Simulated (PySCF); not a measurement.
A PySCF script (with the pyscf-properties extension) for the NMR shieldings of SMILES [O]([C@H]([Se]CC)C=O)[GeH3], C4H10GeO2Se, on a GFN2-xTB geometry:

```python
import basis_set_exchange as bse
import numpy as np
from pyscf import gto, dft
from pyscf.prop import nmr

atoms = """
C     2.011913    0.918971    0.569861
C     1.671529    0.023734   -0.604979
Se    1.149033   -1.796686   -0.058287
C    -0.845943   -1.503886    0.410332
C    -1.187595   -1.473688   -1.020836
O    -1.408390   -0.416982   -1.580765
O    -1.085186   -0.392168    1.104601
Ge   -1.798060    1.145166    0.432154
H     1.160065    1.027703    1.239665
H     2.845828    0.508106    1.135820
H     2.291669    1.905940    0.204688
H     2.534032   -0.117726   -1.260169
H     0.838648    0.413057   -1.195916
H    -1.099713   -2.423228    0.945458
H    -1.170908   -2.433950   -1.552849
H    -1.890723    1.783632    1.791770
H    -3.162156    0.910174   -0.134622
H    -0.862804    1.928149   -0.437583
"""
names = dict.fromkeys(["C", "Se", "O", "Ge", "H"], "pcSseg-1")
basis = {el: gto.basis.parse(bse.get_basis(n, elements=[el], fmt="nwchem")) for el, n in names.items()}
mol = gto.M(atom=atoms, basis=basis, charge=0, verbose=0)
mf = dft.RKS(mol, xc="PBE0")
mf.grids.level = 2
mf.grids.alignment = dft.numint.BLKSIZE   # the property module wants whole blocks of grid points
mf.conv_tol = 1e-9
mf.kernel()

calc = nmr.RKS(mf)   # GIAO
C = mf.mo_coeff
Co = C[:, mf.mo_occ > 0]
resp = mf.gen_response(singlet=True, hermi=2)
def vind(x):   # induced exchange potential for any number of trial vectors
    d = np.einsum("pi,xij,qj->xpq", C, 2 * x.reshape(-1, C.shape[1], Co.shape[1]), Co, optimize=True)
    return np.einsum("xpq,pi,qj->xij", resp(d - d.transpose(0, 2, 1)), C, Co, optimize=True).ravel()
mo1, _ = nmr.rhf.solve_mo1(calc, with_cphf=vind)
sigma = calc.kernel(mo1)
for i, s in enumerate(sigma):   # ppm
    w = np.linalg.eigvalsh((s + s.T) / 2)
    print("%2d %-2s iso %8.1f  s11 %8.1f  s22 %8.1f  s33 %8.1f" % (i, mol.atom_pure_symbol(i), w.mean(), *w))
```

Q: What does it print?

A: 
```
 0 C  iso    166.7  s11    150.6  s22    163.0  s33    186.4
 1 C  iso    156.9  s11    138.5  s22    153.7  s33    178.5
 2 Se iso   1436.5  s11   1108.3  s22   1491.4  s33   1709.9
 3 C  iso     94.0  s11     34.3  s22    114.3  s33    133.2
 4 C  iso     15.3  s11    -82.8  s22     34.8  s33     93.9
 5 O  iso   -107.0  s11   -481.3  s22   -236.7  s33    397.1
 6 O  iso    305.6  s11    240.1  s22    300.8  s33    375.8
 7 Ge iso   1379.3  s11   1246.2  s22   1285.3  s33   1606.4
 8 H  iso     30.0  s11     24.2  s22     31.8  s33     33.9
 9 H  iso     30.1  s11     25.4  s22     28.3  s33     36.7
10 H  iso     30.3  s11     25.6  s22     26.7  s33     38.8
11 H  iso     29.3  s11     22.6  s22     27.6  s33     37.7
12 H  iso     29.3  s11     26.3  s22     28.5  s33     33.1
13 H  iso     25.7  s11     19.6  s22     25.4  s33     32.2
14 H  iso     22.8  s11     18.6  s22     22.0  s33     27.8
15 H  iso     26.9  s11     19.5  s22     22.9  s33     38.4
16 H  iso     26.3  s11     19.4  s22     22.3  s33     37.1
17 H  iso     26.0  s11     19.3  s22     24.0  s33     34.6
```

These numbers come from an equivalent density-fitted implementation of the same equations, which agrees with the script to about 0.01 ppm for H and up to a few tenths of a ppm for heavy atoms, so last digits may differ.

Relativistic effects, spin–orbit coupling among them, are left out; they matter for Ge, Se and for the light atoms bonded to it.

Size and cost of the density-fitted run: 234 basis functions, 110 s wall time on 1 thread of an Arm Neoverse N1, shared host; peak memory 1.1 GiB.
